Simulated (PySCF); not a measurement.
## Mo(C5H4Me)2F2: computed shieldings and shifts

Mo(C5H4Me)2F2, C12H14F2Mo, point group C1.

Cartesian coordinates in Å; atom numbers follow the order of the lines, from 1:
```xyz
29

Mo   -0.125   -0.402   -0.052
C     0.406   -0.080    2.286
C     1.760    0.306    2.757
C    -0.614    0.808    1.835
C    -1.731    0.004    1.431
C    -1.375   -1.381    1.542
C    -0.052   -1.398    2.070
H     2.177   -0.457    3.428
H     1.734    1.271    3.282
H     2.414    0.401    1.874
H    -0.583    1.894    1.905
H    -2.721    0.383    1.200
H    -2.012   -2.246    1.372
H     0.560   -2.290    2.189
C     0.185    0.591   -2.240
C     1.484    1.154   -2.689
C    -0.216   -0.759   -2.356
C    -1.489   -0.952   -1.744
C    -1.867    0.330   -1.226
C    -0.811    1.268   -1.484
H     1.400    2.232   -2.886
H     1.840    0.648   -3.597
H     2.219    0.996   -1.882
H     0.406   -1.552   -2.765
H    -2.089   -1.859   -1.772
H    -2.841    0.582   -0.822
H    -0.811    2.330   -1.245
F     1.754    0.204   -0.054
F     0.879   -2.071   -0.326
```

GIAO calculations in PySCF on the PBE0-D3(BJ)/def2-SVP structure: isolated species, scalar relativity only through the core potential, equivalent atoms averaged; basis pcSseg-1 (def2-TZVP on Mo).

Task: Give the isotropic shieldings (ppm) with B3LYP, PBE0.

Result: 
```csv
atoms,environment,B3LYP,PBE0
F28/F29,fluorine bonded to Mo,525.7,546.5
C2/C15,"carbon bonded to 3 C, Mo",36.8,43.4
C4/C7/C17/C20,"carbon bonded to 2 C, Mo, H",72.2,78.5
C5/C6/C18/C19,"carbon bonded to 2 C, Mo, H",89.7,96.2
C3/C16,"carbon bonded to C, 3 H",163.2,168.4
H11/H14/H24/H27,"hydrogen on a carbon bonded to 2 C, Mo",26.94,26.73
H12/H13/H25/H26,"hydrogen on a carbon bonded to 2 C, Mo",26.96,26.79
H8/H9/H10/H21/H22/H23,hydrogen on a carbon bonded to C,29.27,29.15
HOMO–LUMO gap (eV),–,3.89,4.30
```

Task: And the chemical shifts, against references computed in the same way?

Result: 
```json
{"atoms": "F28/F29", "nucleus, reference": "$^{19}$F, CFCl3", "B3LYP": "-353.7", "PBE0": "-369.3"}
{"atoms": "C2/C15", "nucleus, reference": "$^{13}$C, TMS", "B3LYP": "142.4", "PBE0": "141.0"}
{"atoms": "C4/C7/C17/C20", "nucleus, reference": "$^{13}$C, TMS", "B3LYP": "107.0", "PBE0": "106.0"}
{"atoms": "C5/C6/C18/C19", "nucleus, reference": "$^{13}$C, TMS", "B3LYP": "89.5", "PBE0": "88.2"}
{"atoms": "C3/C16", "nucleus, reference": "$^{13}$C, TMS", "B3LYP": "16.1", "PBE0": "16.0"}
{"atoms": "H11/H14/H24/H27", "nucleus, reference": "$^{1}$H, TMS", "B3LYP": "4.45", "PBE0": "4.53"}
{"atoms": "H12/H13/H25/H26", "nucleus, reference": "$^{1}$H, TMS", "B3LYP": "4.43", "PBE0": "4.48"}
{"atoms": "H8/H9/H10/H21/H22/H23", "nucleus, reference": "$^{1}$H, TMS", "B3LYP": "2.11", "PBE0": "2.12"}
```

Task: Which part of the shielding of F28/F29 depends on the functional?

Result: Diamagnetic: B3LYP 478, PBE0 476 ppm; paramagnetic: B3LYP 48, PBE0 70 ppm. The diamagnetic part, set mainly by inner electrons, hardly moves; the paramagnetic part goes with low-lying magnetically allowed excitations and carries the spread.

Mo is described by an effective core potential, so it has no shielding of its own here; spin–orbit effects on the atoms bonded to it, which can be large, are absent, and the values of these neighbours are rough. The averaged C atoms aren't alike in the static structure (σ from 46 to 98 ppm); the average presumes fast exchange among these sites. Unscaled 19F shifts against computed CFCl3 carry errors that often reach 10 to 50 ppm.

Wall-clock times with 29 atoms in the input: B3LYP/pcSseg-1 Mo:def2-TZVP NMR shielding, 80 s; PBE0/pcSseg-1 Mo:def2-TZVP NMR shielding, 1.7 min. They ran on 2 threads of Intel Xeon 6975P-C. This isn't a like-for-like benchmark. The hosts were shared, so the times are rough.
